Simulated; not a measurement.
Reactions of CH$_{6}$AlBrSi, SMILES `[CH3][AlH][SiH2]Br`.

Computed with an electronic-structure code on PBE0-D4/def2-TZVP structures; ΔE is electronic, products minus reactants. CCSD(T)/CBS is the MP2 limit (def2-TZVPP, def2-QZVPP) plus CCSD(T) − MP2 in def2-TZVPP, frozen cores. This one scheme is used for every species. DFT in def2-TZVPP. B3LYP here is the variant with VWN-RPA as its local correlation; programs differ in this. For Br, Se outer-core shells are correlated without core-valence functions, which leaves a few kJ/mol of doubt a bond. Scalar relativity is left out up to krypton. Each species was taken in one conformer, which may not be the lowest. Close contacts that the SMILES don't draw, and that count in the energies: Br···Al 2.67 Å in `[CH3][AlH][SiH2]Br`; S···Al 2.50 Å in `[CH3][AlH][CH2]S`.

```tsv
reaction	B3LYP-D4 (kcal/mol)	PBE-D4 (kcal/mol)
`[CH3][AlH][SiH2]Br` + `BO` → `[CH3][AlH][BH]O` + `[SiH3]Br`	14.3	16.7
`[CH3][AlH][SiH2]Br` + `C=NC(C)(F)F` → `C=[N][AlH][SiH2]Br` + `CC(C)(F)F`	-20.9	-16.9
`[CH3][AlH][SiH2]Br` + `[SiH3]NCS` → `[CH3][AlH][CH2]S` + `[SiH3]N[SiH2]Br`	-34.6	-30.5
`[CH3][AlH][SiH2]Br` + `[SiH3]CN[SiH2]Cl` → `[CH3][AlH][NH][SiH2]Cl` + `[SiH3]C[SiH2]Br`	-46.9	-41.2
`[CH3][AlH][SiH2]Br` + `[SiH3][SeH]` → `[CH3][AlH][SiH2][SeH]` + `[SiH3]Br`	0.8	2.7
`[CH3][AlH][SiH2]Br` + `O[SiH3]` → `[CH3][AlH][O][SiH3]` + `[SiH3]Br`	-38.3	-30.0
```

Problem. Give the CCSD(T)/CBS values in the same order. (Estimate.)

Solution. The calculation gave: 14.0, -19.2, -36.5, -49.0, 0.8, -37.4 kcal/mol.

Largest T1 diagnostic: 0.014, for `BO`.

Wall-clock times of runs on species here (5 to 13 atoms): PBE-D4/def2-TZVPP single point (17 runs), 0.75 to 4.5 s each; B3LYP-D4/def2-TZVPP single point (17 runs), 0.85 to 9.5 s each; CCSD(T)/def2-QZVPP single point (2 runs), 37 to 89 s each; CCSD(T)/def2-TZVPP single point (17 runs), 2.5 s to 8 min each. They ran on 2 to 4 threads of various Arm Neoverse and Intel Xeon processors (where recorded). Some hosts were shared with other jobs. The program was a development build.
